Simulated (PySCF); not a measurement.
Spectra and structures to be paired. Computed with TDDFT PBE0/def2-SVPD, vertical, gas phase, core orbitals frozen in the response in PySCF 2.14.0, density-fitted response routines. Geometries: GFN2-xTB; one conformer of each isolated species. Triplets are in the Tamm–Dancoff approximation.

A. `O=c1occ(C(F)=C(F)F)o1`
B. `C#C[SiH2]C(=O)C(F)(F)F`
C. `N#C[Si](C#N)(C#N)C#N`

Lowest singlet levels (six at most, fewer where fewer were computed) with oscillator strengths:

1. 3.35 eV (f 0.002); 5.26 eV (f 0.001); 5.51 eV (f 0.014); 5.95 eV (f 0.003); 6.15 eV (f 0.044); 6.34 eV (f 0.003); T1 2.61 eV
2. 6.61 eV (f 0.000); 6.74 eV (f 0.000 summed over 3 states); 6.89 eV (f 0.000 summed over 2 states) [of 8 roots; the last level is left out, as the window may have cut its degenerate partner]; T1 5.60 eV
3. 5.37 eV (f 0.490); 5.83 eV (f 0.001); 6.18 eV (f 0.002); 6.45 eV (f 0.072); 6.54 eV (f 0.090); 6.80 eV (f 0.000); T1 3.00 eV

Question: Match each spectrum to its molecule.

Answer: 1 = B, 2 = C, 3 = A.
- A: S1 at 5.37 eV, HOMO→LUMO (95%); Löwdin shares by element: HOMO carbon 62% or more (atoms not listed hold the other 38%); LUMO carbon 72% or more (atoms not listed hold the other 29%); HOMO -7.23 and LUMO -1.67 eV; point group Cs, 1 of its 6 listed states under f = 0.0005.
- B: S1 at 3.35 eV, HOMO→LUMO (94%); Löwdin shares by element: HOMO oxygen 42%, carbon 23% or more, silicon 10% (atoms not listed hold the other 25%); LUMO carbon 42% or more, oxygen 35%, silicon 8%; HOMO -7.93 and LUMO -2.48 eV.
- C: S1 at 6.61 eV, HOMO-2/HOMO-1/HOMO→LUMO/LUMO+1/LUMO+2 (≥45%); Löwdin shares by element: HOMO (one of a set within 0.03 eV) nitrogen 39% or more, carbon 33% or more (atoms not listed hold the other 29%); LUMO (one of a set within 0.03 eV) carbon 32% or more, silicon 24% (atoms not listed hold the other 44%); HOMO -11.47 and LUMO -3.02 eV; point group Td, 6 of its 6 listed states under f = 0.0005.

A slash joins orbitals within 0.01 eV of each other, whose weights are summed (≥ marks a lower bound).

Time and hardware: 3 timed runs behind this (TDDFT PBE0/def2-SVPD; inputs of 9 to 12 atoms) took 26 s to 2 min of wall time each, on one thread of Arm Neoverse V1 or Intel Xeon at 2.5 GHz (where recorded). Some hosts were shared with other jobs, which can slow a run.
